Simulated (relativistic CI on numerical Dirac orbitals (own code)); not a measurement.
**What each ingredient does to the levels of Bh⁹⁶⁺**

Base calculation: Dirac-Coulomb-Breit CI, orbitals from a KLI potential per configuration, a model potential for QED, unscaled Slater integrals.

CI space (outside the closed core [Ne]): 3s, 3p, 3d, 4s, 4p, 4d, 4f, 5s, 5p, 5d, 5f, 5g, 6s, 6p, 6d, 7s, 7p. Levels of other configurations are missing.

The lowest level and the first level of each name with at least 55 % of one term (blank where a level has no safe partner in the second run):

```csv
Level,Base (eV),Shift (eV)
3s 2S_1/2,0.0,0.0
3p 2P°_1/2,291.4,+17.0
3p 2P°_3/2,2673.7,+17.6
3d 2D_3/2,2968.2,+22.8
3d 2D_5/2,3424.6,+21.9
4s 2S_1/2,8372.9,+13.6
4p 2P°_1/2,8490.1,+20.5
4p 2P°_3/2,9461.7,+20.6
4d 2D_3/2,9572.8,+22.7
4d 2D_5/2,9770.1,+22.3
4f 2F°_5/2,9821.4,+22.8
4f 2F°_7/2,9908.5,+22.6
5s 2S_1/2,12032.4,+18.3
5p 2P°_1/2,12090.1,+21.6
```

At this charge energies of transitions that change n are usually good to better than 1 %, and those within a shell (Δn = 0) to a few per cent.

Q: One thing was changed in a second run, which moved the levels as shown. Which?
A. configuration mixing switched off
B. Breit term removed
C. QED terms removed
D. P86 correlation estimate

A: C. QED terms removed. QED shifts follow the density of s (and p1/2) electrons at the nucleus, so configurations move by their count of such electrons; where none moves, the smaller shifts of p3/2 electrons and of j = l + 1/2 against j = l − 1/2 set the pattern.

Time and hardware: of two timed runs behind this, the shorter took 0.43 s of wall time and the longer 1.5 s, on one thread (processor not recorded).
